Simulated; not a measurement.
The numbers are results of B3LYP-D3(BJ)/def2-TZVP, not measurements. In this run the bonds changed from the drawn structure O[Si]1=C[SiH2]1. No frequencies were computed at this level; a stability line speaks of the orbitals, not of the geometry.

Input:
```yaml
crystal:
  periodic: [false, false, false]
  atoms:
    - { symbol: O, position_ang: [2.10607, 0.453463, 0.300556] }
    - { symbol: Si, position_ang: [0.963014, 0.788527, -0.865789] }
    - { symbol: C, position_ang: [-0.613501, 0.842641, -0.230243] }
    - { symbol: Si, position_ang: [-1.241211, -0.722285, -0.006319] }
    - { symbol: H, position_ang: [1.807482, -0.094439, 1.045772] }
    - { symbol: H, position_ang: [-1.143217, 1.752563, 0.00755] }
    - { symbol: H, position_ang: [-1.386381, -1.508156, -1.256431] }
    - { symbol: H, position_ang: [-0.492255, -1.512315, 1.004904] }
basis:
  gaussian: { orbitals: def2-tzvp }
hamiltonian:
  xc: b3lyp
  dispersion: d3bj
relax:
  max_steps: 150
```

Output:

```
WARN dft: RAYON_NUM_THREADS=2 ignored (pool sized by the plan → 2); use --threads N
Functional definition: B3LYP
1029 factors; their error is unknown
mean field evaluation 1: about -18886.0248 eV, gradient 9.1e1 eV
mean field evaluation 2: about -18809.7369 eV, gradient 1.7e2 eV
mean field evaluation 4: about -18894.2009 eV, gradient 4.7e1 eV
mean field evaluation 8: about -18903.6563 eV, gradient 2.5e0 eV
mean field evaluation 16: about -18903.7354 eV, gradient 3.5e-3 eV
mean field -18903.73542174 eV, -694.6994633369 hartree, gradient 1.3e-5 eV, S^2 0.000000; 0 other end points of the search recorded, 0 dependent functions left out
reference -18903.73566777 eV, -694.6994723785 hartree; 23, 23 occupied and 137, 137 virtual orbitals, 1029 factors
relax step   1: F+E_penalty+E_count = -18904.12452212 eV  Δ(F+E_penalty+E_count) = +0.000e0 eV  max|allowed force component| = 3.335e0 eV/Å  Δτ_max = 0.0000 Å  (35 SCF iters, accepted)
these checks for a lower state are left out or cut short: starts, cluster_reference, orbital_swaps, neighbouring_geometries, increment
1029 factors; their error is unknown
mean field -18904.69127165 eV, -694.7345901730 hartree, gradient 1.5e-5 eV, S^2 0.000000; 0 other end points of the search recorded, 0 dependent functions left out
reference -18904.69151975 eV, -694.7345992906 hartree; 23, 23 occupied and 137, 137 virtual orbitals, 1029 factors
relax step   2: F+E_penalty+E_count = -18905.08354403 eV  Δ(F+E_penalty+E_count) = -9.590e-1 eV  max|allowed force component| = 2.153e0 eV/Å  Δτ_max = 0.1947 Å  (40 SCF iters, accepted)
these checks for a lower state are left out or cut short: starts, cluster_reference, orbital_swaps, neighbouring_geometries, increment
1029 factors; their error is unknown
mean field evaluation 32: about -18905.2513 eV, gradient 6.1e-3 eV
mean field -18905.30286385 eV, -694.7570657719 hartree, gradient 2.2e-5 eV, S^2 0.000000; 0 other end points of the search recorded, 0 dependent functions left out
reference -18905.30311376 eV, -694.7570749560 hartree; 23, 23 occupied and 137, 137 virtual orbitals, 1029 factors
relax step   3: F+E_penalty+E_count = -18905.69535540 eV  Δ(F+E_penalty+E_count) = -6.118e-1 eV  max|allowed force component| = 1.365e0 eV/Å  Δτ_max = 0.1951 Å  (39 SCF iters, accepted)
these checks for a lower state are left out or cut short: starts, cluster_reference, orbital_swaps, neighbouring_geometries, increment
1029 factors; their error is unknown
mean field -18905.67456912 eV, -694.7707256886 hartree, gradient 2.0e-5 eV, S^2 0.000000; 0 other end points of the search recorded, 0 dependent functions left out
reference -18905.67482060 eV, -694.7707349305 hartree; 23, 23 occupied and 137, 137 virtual orbitals, 1029 factors
relax step   4: F+E_penalty+E_count = -18906.06727532 eV  Δ(F+E_penalty+E_count) = -3.719e-1 eV  max|allowed force component| = 1.003e0 eV/Å  Δτ_max = 0.1949 Å  (38 SCF iters, accepted)
these checks for a lower state are left out or cut short: starts, cluster_reference, orbital_swaps, neighbouring_geometries, increment
1029 factors; their error is unknown
mean field -18905.88050831 eV, -694.7782938143 hartree, gradient 5.4e-6 eV, S^2 0.000000; 0 other end points of the search recorded, 0 dependent functions left out
reference -18905.88075967 eV, -694.7783030518 hartree; 23, 23 occupied and 137, 137 virtual orbitals, 1029 factors
relax step   5: F+E_penalty+E_count = -18906.27375056 eV  Δ(F+E_penalty+E_count) = -2.065e-1 eV  max|allowed force component| = 5.679e-1 eV/Å  Δτ_max = 0.2000 Å  (34 SCF iters, accepted)
these checks for a lower state are left out or cut short: starts, cluster_reference, orbital_swaps, neighbouring_geometries, increment
1029 factors; their error is unknown
mean field -18906.03829761 eV, -694.7840924641 hartree, gradient 6.7e-6 eV, S^2 0.000000; 0 other end points of the search recorded, 0 dependent functions left out
reference -18906.03855131 eV, -694.7841017873 hartree; 23, 23 occupied and 137, 137 virtual orbitals, 1029 factors
relax step   6: F+E_penalty+E_count = -18906.43198135 eV  Δ(F+E_penalty+E_count) = -1.582e-1 eV  max|allowed force component| = 4.059e-1 eV/Å  Δτ_max = 0.2000 Å  (33 SCF iters, accepted)
these checks for a lower state are left out or cut short: starts, cluster_reference, orbital_swaps, neighbouring_geometries, increment
1029 factors; their error is unknown
mean field evaluation 64: about -18906.1324 eV, gradient 3.4e-3 eV
mean field -18906.13240171 eV, -694.7875507262 hartree, gradient 4.8e-6 eV, S^2 0.000000; 0 other end points of the search recorded, 0 dependent functions left out
reference -18906.13265279 eV, -694.7875599532 hartree; 23, 23 occupied and 137, 137 virtual orbitals, 1029 factors
relax step   7: F+E_penalty+E_count = -18906.52537505 eV  Δ(F+E_penalty+E_count) = -9.339e-2 eV  max|allowed force component| = 3.316e-1 eV/Å  Δτ_max = 0.2000 Å  (33 SCF iters, accepted)
these checks for a lower state are left out or cut short: starts, cluster_reference, orbital_swaps, neighbouring_geometries, increment
1029 factors; their error is unknown
mean field -18906.18917422 eV, -694.7896370773 hartree, gradient 1.7e-5 eV, S^2 0.000000; 0 other end points of the search recorded, 0 dependent functions left out
reference -18906.18942754 eV, -694.7896463868 hartree; 23, 23 occupied and 137, 137 virtual orbitals, 1029 factors
relax step   8: F+E_penalty+E_count = -18906.58200320 eV  Δ(F+E_penalty+E_count) = -5.663e-2 eV  max|allowed force component| = 2.974e-1 eV/Å  Δτ_max = 0.2000 Å  (37 SCF iters, accepted)
these checks for a lower state are left out or cut short: starts, cluster_reference, orbital_swaps, neighbouring_geometries, increment
1029 factors; their error is unknown
mean field -18906.18654373 eV, -694.7895404086 hartree, gradient 5.7e-6 eV, S^2 0.000000; 0 other end points of the search recorded, 0 dependent functions left out
reference -18906.18679637 eV, -694.7895496927 hartree; 23, 23 occupied and 137, 137 virtual orbitals, 1029 factors
relax step   9: F+E_penalty+E_count = -18906.57826867 eV  Δ(F+E_penalty+E_count) = +3.735e-3 eV  max|allowed force component| = 5.864e-1 eV/Å  Δτ_max = 0.1532 Å  (32 SCF iters, rejected (line search))
these checks for a lower state are left out or cut short: starts, cluster_reference, orbital_swaps, neighbouring_geometries, increment
1029 factors; their error is unknown
mean field -18906.21040183 eV, -694.7904171776 hartree, gradient 1.1e-5 eV, S^2 0.000000; 0 other end points of the search recorded, 0 dependent functions left out
reference -18906.21065455 eV, -694.7904264648 hartree; 23, 23 occupied and 137, 137 virtual orbitals, 1029 factors
relax step  10: F+E_penalty+E_count = -18906.60204775 eV  Δ(F+E_penalty+E_count) = -2.004e-2 eV  max|allowed force component| = 6.524e-2 eV/Å  Δτ_max = 0.0766 Å  (33 SCF iters, accepted)
these checks for a lower state are left out or cut short: starts, cluster_reference, orbital_swaps, neighbouring_geometries, increment
1029 factors; their error is unknown
mean field -18906.21023209 eV, -694.7904109399 hartree, gradient 1.5e-5 eV, S^2 0.000000; 0 other end points of the search recorded, 0 dependent functions left out
reference -18906.21048462 eV, -694.7904202199 hartree; 23, 23 occupied and 137, 137 virtual orbitals, 1029 factors
relax step  11: F+E_penalty+E_count = -18906.60269023 eV  Δ(F+E_penalty+E_count) = -6.425e-4 eV  max|allowed force component| = 1.120e-1 eV/Å  Δτ_max = 0.0272 Å  (33 SCF iters, accepted)
these checks for a lower state are left out or cut short: starts, cluster_reference, orbital_swaps, neighbouring_geometries, increment
1029 factors; their error is unknown
mean field evaluation 96: about -18906.1510 eV, gradient 2.0e0 eV
mean field -18906.21272370 eV, -694.7905025048 hartree, gradient 1.8e-5 eV, S^2 0.000000; 0 other end points of the search recorded, 0 dependent functions left out
reference -18906.21297619 eV, -694.7905117836 hartree; 23, 23 occupied and 137, 137 virtual orbitals, 1029 factors
relax step  12: F+E_penalty+E_count = -18906.60560148 eV  Δ(F+E_penalty+E_count) = -2.911e-3 eV  max|allowed force component| = 6.157e-2 eV/Å  Δτ_max = 0.0465 Å  (33 SCF iters, accepted)
these checks for a lower state are left out or cut short: starts, cluster_reference, orbital_swaps, neighbouring_geometries, increment
1029 factors; their error is unknown
mean field -18906.21287746 eV, -694.7905081553 hartree, gradient 1.5e-5 eV, S^2 0.000000; 0 other end points of the search recorded, 0 dependent functions left out
reference -18906.21312992 eV, -694.7905174331 hartree; 23, 23 occupied and 137, 137 virtual orbitals, 1029 factors
relax step  13: F+E_penalty+E_count = -18906.60581373 eV  Δ(F+E_penalty+E_count) = -2.123e-4 eV  max|allowed force component| = 2.235e-2 eV/Å  Δτ_max = 0.0071 Å  (33 SCF iters, accepted)
these checks for a lower state are left out or cut short: starts, cluster_reference, orbital_swaps, neighbouring_geometries, increment
1029 factors; their error is unknown
mean field -18906.21284017 eV, -694.7905067851 hartree, gradient 1.5e-5 eV, S^2 0.000000; 0 other end points of the search recorded, 0 dependent functions left out
reference -18906.21309262 eV, -694.7905160623 hartree; 23, 23 occupied and 137, 137 virtual orbitals, 1029 factors
relax step  14: F+E_penalty+E_count = -18906.60590966 eV  Δ(F+E_penalty+E_count) = -9.592e-5 eV  max|allowed force component| = 1.524e-2 eV/Å  Δτ_max = 0.0115 Å  (33 SCF iters, accepted)
these checks for a lower state are left out or cut short: starts, cluster_reference, orbital_swaps, neighbouring_geometries, increment
1029 factors; their error is unknown
mean field -18906.21277824 eV, -694.7905045091 hartree, gradient 1.5e-5 eV, S^2 0.000000; 0 other end points of the search recorded, 0 dependent functions left out
reference -18906.21303072 eV, -694.7905137874 hartree; 23, 23 occupied and 137, 137 virtual orbitals, 1029 factors
relax step  15: F+E_penalty+E_count = -18906.60592936 eV  Δ(F+E_penalty+E_count) = -1.970e-5 eV  max|allowed force component| = 2.337e-2 eV/Å  Δτ_max = 0.0092 Å  (33 SCF iters, accepted)
these checks for a lower state are left out or cut short: starts, cluster_reference, orbital_swaps, neighbouring_geometries, increment
1029 factors; their error is unknown
mean field evaluation 128: about -18906.2128 eV, gradient 3.2e-3 eV
mean field -18906.21276216 eV, -694.7905039179 hartree, gradient 1.5e-5 eV, S^2 0.000000; 0 other end points of the search recorded, 0 dependent functions left out
reference -18906.21301461 eV, -694.7905131954 hartree; 23, 23 occupied and 137, 137 virtual orbitals, 1029 factors
relax step  16: F+E_penalty+E_count = -18906.60595322 eV  Δ(F+E_penalty+E_count) = -2.386e-5 eV  max|allowed force component| = 4.413e-3 eV/Å  Δτ_max = 0.0037 Å  (34 SCF iters, accepted)
1029 factors; their error is unknown
mean field -18906.21276216 eV, -694.7905039179 hartree, gradient 5.6e-5 eV, S^2 0.000000; 1 other end points of the search recorded, 0 dependent functions left out
reference -18906.21301461 eV, -694.7905131954 hartree; 23, 23 occupied and 137, 137 virtual orbitals, 1029 factors
Total energy: -18906.60620568 eV, -694.8049627006 hartree
Atom 0 at     2.104768     0.428677     0.601399 Å, force    -0.002414     0.001823    -0.002236 eV/Å
Atom 1 at     1.283578     1.430264    -0.448023 Å, force     0.000476    -0.001948     0.001581 eV/Å
Atom 2 at    -0.483935     0.820690    -0.362111 Å, force     0.000977    -0.003407     0.002642 eV/Å
Atom 3 at    -0.968121    -0.805471    -0.135345 Å, force     0.004413     0.003331    -0.001876 eV/Å
Atom 4 at     1.626234    -0.184430     1.171089 Å, force     0.000528     0.000410     0.000268 eV/Å
Atom 5 at    -1.241668     1.504829    -0.740036 Å, force    -0.000658     0.000235    -0.000763 eV/Å
Atom 6 at    -2.318765    -1.355078    -0.370411 Å, force    -0.001160    -0.000526     0.000405 eV/Å
Atom 7 at    -0.002090    -1.839483     0.283438 Å, force    -0.002162     0.000083    -0.000022 eV/Å
Dipole moment:    -0.567842    -0.465303     0.139743 e Å
```

Cost: roughly 110 core-seconds.
